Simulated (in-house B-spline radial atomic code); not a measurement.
Inner levels of astatine as electrons are removed. A shift is the extra binding of the orbital against the neutral atom ([Xe] 4f14 5d10 6s2 6p5). Computed with a B-spline radial code for spherical atoms: non-relativistic Hartree-Fock, average of the configuration, point nuclei.

This level leaves out relativity, spin-orbit splitting included, which matters for heavy ions.

| ion | configuration | shift of 1s (eV) | shift of 2s (eV) | shift of 2p (eV) | radius of 1s (bohr) | radius of 2s (bohr) | radius of 2p (bohr) | Σ<r²> (bohr²) | change of density at nucleus (bohr⁻³) |
| --- | --- | --- | --- | --- | --- | --- | --- | --- | --- |
| At60+ | [Ar] 3d7 | 3912.92 | 3800.51 | 3826.19 | 0.017798 | 0.074325 | 0.062778 | 0.4916 | -1715.23 |
| At61+ | [Ar] 3d6 | 4113.37 | 3989.17 | 4018.09 | 0.017798 | 0.074264 | 0.062722 | 0.46193 | -1537.16 |
| At62+ | [Ar] 3d5 | 4316.13 | 4179.69 | 4211.97 | 0.017798 | 0.074202 | 0.062664 | 0.43298 | -1356.3 |
| At63+ | [Ar] 3d4 | 4521.19 | 4372.06 | 4407.81 | 0.017798 | 0.074139 | 0.062605 | 0.40473 | -1172.65 |
| At64+ | [Ar] 3d3 | 4728.55 | 4566.28 | 4605.62 | 0.017798 | 0.074075 | 0.062545 | 0.37716 | -986.21 |
| At65+ | [Ar] 3d2 | 4938.21 | 4762.34 | 4805.39 | 0.017798 | 0.074009 | 0.062483 | 0.35025 | -796.97 |
| At66+ | [Ar] 3d1 | 5150.16 | 4960.23 | 5007.11 | 0.017798 | 0.073942 | 0.062421 | 0.32397 | -604.94 |
| At67+ | [Ne] 3s2 3p6 | 5364.42 | 5159.94 | 5210.78 | 0.017798 | 0.073874 | 0.062358 | 0.29831 | -410.08 |
| At68+ | [Ne] 3s2 3p5 | 5576.56 | 5340.6 | 5395.93 | 0.017796 | 0.073808 | 0.062349 | 0.26531 | -203.41 |
| At69+ | [Ne] 3s2 3p4 | 5790.44 | 5522.47 | 5582.41 | 0.017795 | 0.073741 | 0.062295 | 0.23283 | 5.575 |
| At70+ | [Ne] 3s2 3p3 | 6006.07 | 5705.56 | 5770.19 | 0.017793 | 0.073674 | 0.06224 | 0.20085 | 216.89 |
| At71+ | [Ne] 3s2 3p2 | 6223.45 | 5889.87 | 5959.28 | 0.017791 | 0.073605 | 0.062185 | 0.16937 | 430.54 |
| At72+ | [Ne] 3s2 3p1 | 6442.57 | 6075.39 | 6149.68 | 0.017789 | 0.073536 | 0.062129 | 0.13838 | 646.53 |
| At73+ | [Ne] 3s2 | 6663.43 | 6262.12 | 6341.38 | 0.017787 | 0.073466 | 0.062072 | 0.10787 | 864.88 |
| At74+ | [Ne] 3s1 | 6867.48 | 6434.31 | 6522.97 | 0.017786 | 0.073465 | 0.062026 | 0.074326 | -5049.13 |
| At75+ | [He] 2s2 2p6 | 7072.91 | 6607.44 | 6705.62 | 0.017786 | 0.073429 | 0.06198 | 0.041212 | -11058.6 |
| At76+ | [He] 2s2 2p5 | 7578.59 | 6929.48 | 7084.71 | 0.017777 | 0.073165 | 0.061671 | 0.036247 | -10488.9 |
| At77+ | [He] 2s2 2p4 | 8088.36 | 7253.61 | 7466.59 | 0.017768 | 0.072903 | 0.061366 | 0.031384 | -9913.09 |

Run times: 19 timed runs behind this needed 0.02 to 0.1 s of wall time each (median 0.04 s), on one thread (processor not recorded).
